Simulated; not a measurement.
Values are calculated unless marked as measured or tabulated.
Species: Ho51+. Configuration: [He] 2s2 2p5 3s2 3p4 4s1 (not the ground configuration).

Code: a radial shooting solver on a logarithmic mesh with Libxc functionals. Model: Dirac Kohn-Sham, BLYP, spin-unpolarised, spherical densities, finite nucleus; open shells fill j = l - 1/2 first; Fermi nuclear charge, rms radius 5.2022 fm.

Energy parts (Ry):
| part | energy |
|---|---|
| total | -19420.2553 |
| kinetic | 21889.4232 |
| electron-nucleus | -43128.4187 |
| Hartree | 2098.5293 |
| exchange-correlation | -279.7891 |

Orbitals (lengths in bohr, moments of r in powers of bohr):
| orbital | occ. | eigenvalue (Ry) | <1/r> | <r^2> | <r^4> | small-component weight |
|---|---|---|---|---|---|---|
| 1s1/2 | 2 | -4360.940 | 76.07 | 0.0005875 | 9.225e-07 | 6.28e-02 |
| 2s1/2 | 2 | -950.1048 | 18.57 | 0.008808 | 0.0001331 | 1.44e-02 |
| 2p1/2 | 2 | -922.3274 | 18.49 | 0.006328 | 0.00008054 | 1.44e-02 |
| 2p3/2 | 3 | -857.0659 | 16.14 | 0.007464 | 0.0001075 | 1.33e-02 |
| 3s1/2 | 2 | -374.0634 | 7.468 | 0.05005 | 0.003675 | 5.56e-03 |
| 3p1/2 | 2 | -363.6088 | 7.402 | 0.04502 | 0.003099 | 5.50e-03 |
| 3p3/2 | 2 | -346.6650 | 6.769 | 0.04970 | 0.003741 | 5.22e-03 |
| 4s1/2 | 1 | -196.5839 | 3.913 | 0.1744 | 0.04181 | 2.82e-03 |

The highest occupied level is 4s1/2 at -2674.7 eV. The density falls to 0.001 e/bohr^3 at r = 0.87 bohr. The electron density at the nucleus is 8.133e+05 e/bohr^3. Summed over all electrons, <r^2> = 0.5178 bohr^2, which gives a Langevin (diamagnetic) susceptibility term of -0.41 x 10^-6 cm^3/mol.

Timing: the calculation behind this took 0.08 s of wall time on one thread (processor not recorded).
